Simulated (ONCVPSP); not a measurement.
## Configuration tests for uranium (ONCV)

```json
{"Element": "U", "Generator": "ONCVPSP 4.0.1", "Type": "optimised norm-conserving Vanderbilt (ONCV)", "Functional": "PBE", "Relativity": "fully relativistic", "Frozen core": "[Xe] 4f14 5d10", "Valence charge": "14", "Reference configuration": "5f3 6s2 6p6 6d1 7s2", "Partial waves": "6s+7s: rc 2.15 bohr, ncon 4, nbas 7, qcut 4.6 1/bohr, 2 projectors; 6p: rc 2.10 bohr, ncon 4, nbas 9, qcut 3.7 1/bohr, 2 projectors, debl 3.6 Ha; 6d: rc 2.55 bohr, ncon 4, nbas 8, qcut 4.3 1/bohr, 2 projectors, debl 0.3 Ha; 5f: rc 1.25 bohr, ncon 5, nbas 10, qcut 10.1 1/bohr, 2 projectors, debl 2.8 Ha", "Local potential": "polynomial inside 1.05 bohr (lpopt 2, dvloc0 0 Ha)", "Core correction": "none"}
```

Open shells are filled in proportion to 2j + 1.

Energies are relative to the spin-unpolarised reference configuration 5f3 6s2 6p6 6d1 7s2; without spin polarisation the order of configurations can differ from experiment. Not all tests gave a result: 1 of 4 tests not solved or not reliable.

| valence configuration | charge | ΔE all-electron (eV) | error AE − PS (meV) |
| --- | --- | --- | --- |
| 5f3 6s2 6p6 6d1 7s1 | +1 | 6.716 | -0.1 |
| 5f3 6s2 6p6 6d1 7s0 | +2 | 18.764 | -0.4 |
| 5f4 6s2 6p6 6d0 7s1 | +1 | 6.272 | -19 |

Note: ghosts flagged at negative energy: s at -59.3 eV; GHOST(+) flagged for d5/2 at 62.7 eV, p3/2 at 73.3 eV, d3/2 at 78.9 eV, p1/2 at 103.2 eV. A true bound ghost makes a file unfit for plane-wave use.

The ONCVPSP run behind this took 7.9 s on one thread (processor not recorded).
